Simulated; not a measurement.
`C[O][W]([NH2])(=[O])=[S]` + H–F → `C[O][W](=[O])([F])=[S]` + NH₃  (ligand exchange at a W–N bond)

Gas-phase electronic energies from the program, PBE0-D4/def2-TZVP geometries. CCSD(T)/CBS is the MP2 limit (def2-TZVPP, def2-QZVPP) plus CCSD(T) − MP2 in def2-TZVPP, frozen cores. This one scheme is used for every species. Functionals use def2-TZVPP. Elements past krypton have def2 core potentials. For W outer-core shells are correlated without core-valence functions, which leaves a few kJ/mol of doubt a bond. One conformer a species, not always the lowest.

`C[O][W]([NH2])(=[O])=[S]`:

Z-matrix (Å, degrees):
```
C
W 1 3.064
O 1 1.407 2 23.4
H 1 1.093 2 110.7 3 -91.9
H 1 1.092 2 126.8 3 43.9
H 1 1.093 2 89.0 3 157.8
O 2 1.702 1 122.2 3 -41.2
N 2 1.933 1 112.4 3 88.8
S 2 2.143 1 92.6 3 -159.8
H 8 1.009 2 122.9 1 -119.1
H 8 1.008 2 124.3 1 72.5
```

H–F:

```xyz
2

F    -0.079   -0.452   -0.026
H     0.079    0.452    0.026
```

`C[O][W](=[O])([F])=[S]`:

Z-matrix (Å, degrees):
```
C
W 1 3.088
O 1 1.410 2 20.6
H 1 1.091 2 122.6 3 50.3
H 1 1.092 2 112.7 3 -83.9
H 1 1.092 2 90.3 3 164.3
F 2 1.857 1 119.9 3 -59.7
O 2 1.697 1 113.8 3 73.4
S 2 2.131 1 92.5 3 -175.1
```

NH₃:

```xyz
4

N     0.088    0.066    0.260
H    -0.476    0.803   -0.147
H     0.865   -0.095   -0.369
H    -0.476   -0.775    0.257
```

CCSD(T)/CBS gives -0.43 eV.

Problem. Another level gave -0.52 eV. Which?
A. MP2/def2-TZVPP
B. ωB97X-V/def2-TZVPP
C. BHLYP-D4/def2-TZVPP
D. B97M-V/def2-TZVPP

Solution. C. BHLYP-D4 -0.52, MP2/def2-TZVPP -0.40, ωB97X-V -0.58, B97M-V -0.69 eV.

Problem. What do rigid-rotor, harmonic-oscillator terms from PBE0-D4/def2-TZVP frequencies (298.15 K, 1 bar) make of the CCSD(T)/CBS value? (Best estimate.)

Solution. Computed: ΔZPE = +0.05 eV, ΔH = -0.39 eV, ΔS = 7 J/(mol·K), ΔG = -0.41 eV. Modes under 50 cm⁻¹ make the entropy rough.

Largest T1 diagnostic among the species: 0.022, so the coupled-cluster value is less sure than usual.

In def2-TZVPP, CCSD(T) changes the Hartree–Fock value by +0.14 eV (the triples alone add +0.01 eV) and MP2 changes it by +0.19 eV. From PBE to PBE0 (25 % exact exchange), in def2-TZVPP and without D4, ΔE moves by +0.07 eV. Leaving LDA and LC-ωPBE aside and taking each functional with its dispersion term where it has one, the values, not all of them listed here, spread over 0.22 eV, from B97M-V to PBE-QIDH. LDA lies +0.12 eV from PBE without D4.

CCSD(T)/CBS has its own doubt, a few kJ/mol and more with outer-core shells, so smaller differences from it don't rank the levels.

Wall times of runs on species here (2 to 11 atoms): PBE0-D4/def2-TZVPP single point (4 runs), 0.15 to 5.5 s each on 2 to 4 threads, plus one NVIDIA H100 GPU for one of the runs; B97M-V/def2-TZVPP single point (4 runs), 0.45 to 16 s each on 2 to 4 threads, plus one NVIDIA H100 GPU for one of the runs; CCSD(T)/def2-TZVPP single point (4 runs), 0.25 s to 11 min each on 2 to 4 threads, plus one NVIDIA H100 GPU for one of the runs; PBE0-D4/def2-TZVP relaxation (4 runs), 0.76 s to 3.2 min each on 2 to 4 threads, plus one NVIDIA H100 GPU for one of the runs. They ran on AMD EPYC 7R13 or Arm Neoverse V1 (where recorded). Some hosts and some GPUs were shared, and the program was a development build.
